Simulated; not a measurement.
Reactions of `[CH3][Al]([NH2])[CH]=O`.

Program: an electronic-structure code. Geometries: PBE0-D4/def2-TZVP. ΔE: electronic, gas phase. CBS: MP2 limit from def2 TZ/QZ plus the TZ coupled-cluster correction, frozen cores. This one scheme is used for every species. DFT in def2-TZVPP. B3LYP here is the variant with VWN-RPA as its local correlation; programs differ in this. def2 core potentials past Kr. For Br, In, Sb outer-core shells are correlated without core-valence functions, which leaves a few kJ/mol of doubt a bond. Scalar relativity is left out up to krypton. One conformer a species, not always the lowest.

```
                                                                         reaction  CCSD(T)/CBS(def2) (kJ/mol)
`[CH3][Al]([NH2])[CH]=O` + `[Br][InH2]` → `[CH3][Al]([NH2])[Br]` + `O=[CH][InH2]`                          -9
      `[CH3][Al]([NH2])[CH]=O` + `[SH][SbH2]` → `C[S][SbH2]` + `[NH2][AlH][CH]=O`                           ?
           `[CH3][Al]([NH2])[CH]=O` + `N=CF` → `[CH3][Al]([NH2])[C](=N)F` + `C=O`                         -32
 `[CH3][Al]([NH2])[CH]=O` + `BC1(O)CC1` → `[BH2][Al]([CH3])[NH2]` + `O=CC1(O)CC1`                          26
             `[CH3][Al]([NH2])[CH]=O` + `BB(C)O` → `BB(C)OC` + `[NH2][AlH][CH]=O`                          96
```

(1) Fill in the missing values. (An estimate is asked.)

Largest T1 diagnostic: 0.017, for `O=[CH][InH2]`.

## Answers

(1) The calculation gave: `[CH3][Al]([NH2])[CH]=O` + `[SH][SbH2]` → `C[S][SbH2]` + `[NH2][AlH][CH]=O`: +60.2 kJ/mol.

Wall-clock times of runs on species here (4 to 13 atoms): PBE0-D4/def2-TZVPP single point (15 runs), 0.35 to 6 s each; PBE0-D4/def2-TZVP relaxation (15 runs), 4.1 s to 1.7 min each; PBE0-D4/def2-TZVP vibrational analysis (11 runs), 4 s to 3.3 min each; CCSD(T)/def2-TZVPP single point (15 runs), 1 s to 5 min each. They ran on 2 to 4 threads of various Arm Neoverse and Intel Xeon processors (where recorded). Some hosts were shared, so the times are rough. The program was a development build.
